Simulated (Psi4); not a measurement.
Ti, triplet (typed; the unrestricted solution is spin-contaminated).

The Psi4 input:
```
memory 2 GB

molecule {
0 3
  Ti    0.00000000    0.00000000    0.00000000
}

set basis cc-pvtz
set reference uks

energy('scan')
print_variables()
```

Predict the total energy from SCAN/cc-pVTZ (Psi4).

-849.441471 Ha

This value belongs to the state on which the SCF converged, which isn't shown to be the lowest.
